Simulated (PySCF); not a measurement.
Dipole moment (D) of eight silicon and germanium compounds: PBE beside PBE0, computed with PySCF for isolated molecules in the bases named; differences from unrounded values. The eight are the first of their class met in an unordered collection, after screening for sound electronic states; none was chosen by its value, except that the dipole had to exceed 0.05 D. Each molecule has one DFT geometry for both levels.

```tsv
molecule	basis	PBE0	PBE	difference
C2H5ClF2Si, SMILES CC(F)([SiH2]Cl)F	def2-TZVP	1.51	1.40	-0.10
C3H4F2Si, SMILES C#CC(F)(F)[SiH3]	def2-TZVP	2.20	2.01	-0.18
CH₉ClOSi₃, SMILES CO[Si@H]([SiH3])[SiH2]Cl	def2-TZVP	1.76	1.71	-0.05
Cl₂H₅NSi₂, SMILES [SiH](Cl)([SiH2]N)Cl	def2-TZVP	1.01	[?]	[?]
Si(AsH2)(F)(OH)2 (AsFH₄O₂Si), SMILES [AsH2][Si](O)(F)O	def2-TZVP	1.25	[?]	[?]
C5H12Si, SMILES C(/CCC)=C/[SiH3]	def2-TZVP	1.26	1.27	0.01
C2H11NSi3, SMILES [SiH3]N1[C@@H]([SiH2]C1)[SiH3]	def2-TZVP	1.32	[?]	[?]
C₄H₅FSi, SMILES [SiH3]/C=C(\F)C#C	def2-TZVP	1.76	1.66	-0.10
```

**Question.** Complete the blanks. (Estimate from the structure and the level; the computed values follow.)

**Answer.** 
- C2H11NSi3, SMILES [SiH3]N1[C@@H]([SiH2]C1)[SiH3], PBE: 1.28
- C2H11NSi3, SMILES [SiH3]N1[C@@H]([SiH2]C1)[SiH3], difference: -0.04
- Si(AsH2)(F)(OH)2 (AsFH₄O₂Si), SMILES [AsH2][Si](O)(F)O, PBE: 1.25
- Si(AsH2)(F)(OH)2 (AsFH₄O₂Si), SMILES [AsH2][Si](O)(F)O, difference: 0.00
- Cl₂H₅NSi₂, SMILES [SiH](Cl)([SiH2]N)Cl, PBE: 1.01
- Cl₂H₅NSi₂, SMILES [SiH](Cl)([SiH2]N)Cl, difference: 0.00

PBE lies below PBE0 in 5 and above it in 1 of the eight; the mean signed difference is -0.06 and the largest -0.18 D.
